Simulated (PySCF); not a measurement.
Compound: C₄H₁₀Si.
Atom-mapped SMILES: `[CH2:1]=[C:2]([CH3:3])[SiH2:4][CH3:5]` (hydrogens: H6, H7 on C1; H8, H9, H10 on C3; H11, H12 on Si4; H13, H14, H15 on C5)

Level: PBE0/pcSseg-1 and wB97X-D/def2-SVPD in PySCF, non-relativistic, on one gas-phase PBE0-D3(BJ)/def2-SVP geometry that isn't relaxed in the solvent. The solvent is an IEF-PCM continuum (cavity from Bondi-type radii × 1.2). Only the electrostatic response of the medium enters.

Gas phase at PBE0/pcSseg-1: HOMO -7.44 eV, LUMO -0.08 eV, dipole 0.83 D.

What does the continuum do to the energy, the frontier levels and the dipole at PBE0/pcSseg-1 in chloroform and tetrahydrofuran?

```
        solvent      ε  E(solvent) − E(gas) (kcal/mol)  polarisation term (kcal/mol)  distortion of the solute (kcal/mol)  HOMO (eV)  LUMO (eV)  dipole (D)
     chloroform  4.711                           -1.13                         -1.20                                 0.07      -7.41      -0.04        1.04
tetrahydrofuran  7.426                           -1.31                         -1.41                                 0.10      -7.42      -0.05        1.08
```

The first energy column is the sum of the next two and covers electrostatics alone. From chloroform to tetrahydrofuran the lowering changes by a factor 1.16, Onsager's factor (ε − 1)/(2ε + 1) by 1.14 and ε itself by 1.6.

Gas phase at wB97X-D/def2-SVPD: HOMO -9.28 eV, LUMO 1.64 eV, dipole 0.85 D.

What does the continuum do to the energy, the frontier levels and the dipole at wB97X-D/def2-SVPD in chloroform and tetrahydrofuran?

```json
{"solvent": "chloroform", "ε": "4.711", "E(solvent) − E(gas) (kcal/mol)": "-1.11", "polarisation term (kcal/mol)": "-1.20", "distortion of the solute (kcal/mol)": "0.09", "HOMO (eV)": "-9.25", "LUMO (eV)": "1.68", "dipole (D)": "1.08"}
{"solvent": "tetrahydrofuran", "ε": "7.426", "E(solvent) − E(gas) (kcal/mol)": "-1.29", "polarisation term (kcal/mol)": "-1.41", "distortion of the solute (kcal/mol)": "0.12", "HOMO (eV)": "-9.26", "LUMO (eV)": "1.67", "dipole (D)": "1.12"}
```

How does the static polarisability (wB97X-D/def2-SVPD, frozen core, with the continuum's full static response) change?

```csv
medium,isotropic (au),principal values (au),⟨r²⟩ of the electrons (bohr²)
gas,77.9,"65.5, 77.0, 91.3",686.2
chloroform,97.3,"82.5, 95.1, 114.4",686.0
tetrahydrofuran,100.8,"85.9, 98.2, 118.4",686.0
```

The isotropic value in tetrahydrofuran is 1.29 times the gas-phase one; no cavity-field correction is applied. ⟨r²⟩ is taken about the centre of nuclear charge.

Shape of the structure used: `[CH2:1]=[C:2]([CH3:3])[SiH2:4][CH3:5]`: C1–C2–Si4–C5 -123°.

Note: wB97X-D ran without an empirical dispersion term, which enters the total energy and its gradient alone.

Wall times with 15 atoms in the input: PBE0/pcSseg-1 NMR shielding (3 runs), 10 to 41 s each; TDDFT wB97X-D/def2-SVPD (3 runs), 58 to 60 s each. They ran on one thread (processor not recorded). Each time covers all that its run computed.
